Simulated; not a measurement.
Species: Sr2+. Configuration: [Kr].

All-electron calculation, Dirac Kohn-Sham, PBEsol, spin-unpolarised, spherical densities, point nucleus. Program: a radial shooting solver on a logarithmic mesh with Libxc functionals.

Energy parts (eV):
part                       energy
total                  -86457.708
kinetic                 89052.895
electron-nucleus      -208193.449
Hartree                 35481.021
exchange-correlation    -2798.176

Orbitals (lengths in bohr, moments of r in powers of bohr; r(max) is where P^2 peaks; r(90%) holds 90 % of the orbital's charge):
orbital  occ.  eigenvalue (eV)  r(90%)   r(max)
1s1/2       2        -15934.02  0.0701  0.02554
2s1/2       2        -2169.501   0.267   0.1453
2p1/2       2        -1976.038   0.241   0.1137
2p3/2       4        -1907.704   0.247   0.1172
3s1/2       2        -347.1748   0.731   0.4362
3p1/2       2        -276.9432   0.747   0.4250
3p3/2       4        -266.4574   0.763   0.4340
3d3/2       4        -143.0822   0.805   0.3747
3d5/2       6        -141.2513   0.810   0.3774
4s1/2       2         -54.6884    1.98    1.190
4p1/2       2         -37.3049    2.28    1.306
4p3/2       4         -36.1147    2.32    1.332

The highest occupied level is 4p3/2 at -36.115 eV. For comparison, the ionisation energy in NIST's Atomic Spectra Database is 42.884 eV (measured). In exact Kohn-Sham theory the highest level is minus the ionisation energy, but local and semilocal functionals leave it too shallow, through self-interaction and a potential that decays too fast; potentials with the right tail come closer. The density falls to 0.001 e/bohr^3 at r = 3.33 bohr.

Time and hardware: the run behind this needed 0.14 s of wall time on one thread (processor not recorded).
